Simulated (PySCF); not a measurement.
Stretching ThP

Set-up: Th ANO-RCC-VDZP, P ANO-RCC-VDZP; spin-free X2C with a Gaussian nucleus (PySCF 2.14). Energies in eV from Th (6d2 7s2) + P in their ground configurations at the same level. State: doublet, about 0.2 electrons in the 5f shell (Mulliken).

All columns are ωB97X. A positive dipole means Th(−)P(+).

```
R (Å)  E (eV)  μ (D)  Mulliken charge on Th (basis-dependent)  HOMO (eV)  LUMO (eV)  Mayer bond order  ⟨S²⟩
2.156  -3.082  -5.48                                     0.10      -6.20      -1.23              3.34  0.75
2.252  -3.620  -5.35                                     0.12      -6.44      -1.87              3.27  0.75
2.324  -3.806  -5.61                                     0.14      -6.56      -1.81              3.22  0.76
2.396  -3.843  -5.79                                     0.17      -6.66      -1.76              3.17  0.76
2.468  -3.767  -5.89                                     0.19      -6.76      -1.71              3.11  0.77
2.564  -3.535  -5.90                                     0.21      -6.88      -1.65              3.01  0.78
```

These are scalar-relativistic numbers at best; spin–orbit coupling would shift them, the dissociation energy most. With d or f electrons several states lie close, and the lowest PBE0 determinant need not be the measured ground state.
